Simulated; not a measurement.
`[BH2][Zn][NH2]` + `[SiH3]C[AsH2]` → `B[AsH]C[SiH3]` + `[NH2][ZnH]`  (cleavage of the B–Zn bond)

Computed with an electronic-structure code on PBE0-D4/def2-TZVP structures; ΔE is electronic, products minus reactants. CBS: MP2 limit from def2 TZ/QZ plus the TZ coupled-cluster correction, frozen cores. DFT in def2-TZVPP. B3LYP here is the variant with VWN-RPA as its local correlation; programs differ in this. For As outer-core shells are correlated without core-valence functions, which leaves a few kJ/mol of doubt a bond. Scalar relativity is left out up to krypton. Each species was taken in one conformer, which may not be the lowest.

`[BH2][Zn][NH2]`:

Cartesian coordinates in Å:
```
B -1.898 0.250 0.149
Zn 0.114 -0.009 -0.007
N 1.910 -0.221 -0.137
H -2.556 0.732 -0.730
H -2.514 -0.072 1.127
H 2.456 -0.012 -0.957
H 2.487 -0.668 0.556
```

`[SiH3]C[AsH2]`:

Z-matrix (Å, degrees):
```
Si
C 1 1.867
H 1 1.487 2 109.7
H 1 1.491 2 111.7 3 120.3
H 1 1.487 2 109.7 3 -119.5
As 2 1.981 1 114.3 3 59.8
H 2 1.093 1 111.0 3 -60.9
H 2 1.093 1 111.0 3 -179.5
H 6 1.526 2 95.8 1 -45.9
H 6 1.526 2 95.8 1 46.2
```

`B[AsH]C[SiH3]`:

Cartesian coordinates in Å:
```
B -1.160 -0.429 -1.802
As -0.806 -1.455 -0.155
C 0.874 -0.700 0.548
Si 0.707 1.116 0.952
H -0.249 -0.143 -2.521
H -2.286 -0.264 -2.158
H -1.816 -0.831 0.787
H 1.179 -1.290 1.414
H 1.621 -0.854 -0.234
H 0.353 1.855 -0.290
H -0.382 1.309 1.946
H 1.965 1.686 1.514
```

`[NH2][ZnH]`:

```xyz
5

N    -0.206   -0.686    0.430
Zn    0.037    0.878   -0.462
H     0.281   -0.851    1.298
H    -0.258   -1.554   -0.081
H     0.146    2.214   -1.185
```

Problem. Is it downhill or uphill in electronic energy at CCSD(T)/CBS, and by how much? (Best estimate.)

Solution. Computed: Downhill: ΔE = -43.3 kJ/mol.

Problem. What do these levels give: PBE0-D4, B3LYP-D4, B2PLYP, PBE, r2SCAN, PBE0, B3LYP, HF/def2-TZVPP, CCSD(T)/def2-TZVPP, MP2/def2-QZVPP, SCS-MP2/def2-QZVPP, MP2/CBS(def2)? (An estimate is asked.)

Solution. The calculation gave: PBE0-D4 -44.5, B3LYP-D4 -40.0, B2PLYP -39.9, PBE -37.9, r2SCAN -42.3, PBE0 -41.2, B3LYP -33.9, HF/def2-TZVPP -37.0, CCSD(T)/def2-TZVPP -44.8, MP2/def2-QZVPP -47.5, SCS-MP2/def2-QZVPP -42.4, MP2/CBS(def2) -47.2 kJ/mol.

Largest T1 diagnostic among the species: 0.016.

In def2-TZVPP, CCSD(T) changes the Hartree–Fock value by −7.9 kJ/mol (the triples alone add −2.5 kJ/mol) and MP2 changes it by −11.8 kJ/mol. From PBE to PBE0 (25 % exact exchange), in def2-TZVPP and without D4, ΔE moves by −3.3 kJ/mol. The D4 term adds −6.1 kJ/mol with B3LYP and −3.3 kJ/mol with PBE0; it sums over pairs of atoms, weighted by their polarisabilities, and B3LYP, whose exchange is more repulsive, gets the larger term.

Wall times of runs on species here (5 to 12 atoms): PBE0-D4/def2-TZVPP single point (4 runs), 1.3 to 5.5 s each on 2 to 4 threads; B3LYP-D4/def2-TZVPP single point (4 runs), 1.8 to 8 s each on 2 to 4 threads; PBE0-D4/def2-TZVP relaxation (4 runs), 9 s to 2.7 min each on 2 to 4 threads; MP2/def2-QZVPP single point (2 runs), 23 to 45 s each on 2 to 4 threads; PBE0-D4/def2-TZVP vibrational analysis (3 runs), 24 s to 3.5 min each on 2 threads; CCSD(T)/def2-TZVPP single point (2 runs), 2.6 to 2.7 min each on 2 to 4 threads. They ran on Arm Neoverse V1 or Arm Neoverse V2 (where recorded). Some hosts were shared with other jobs. The program was a development build.
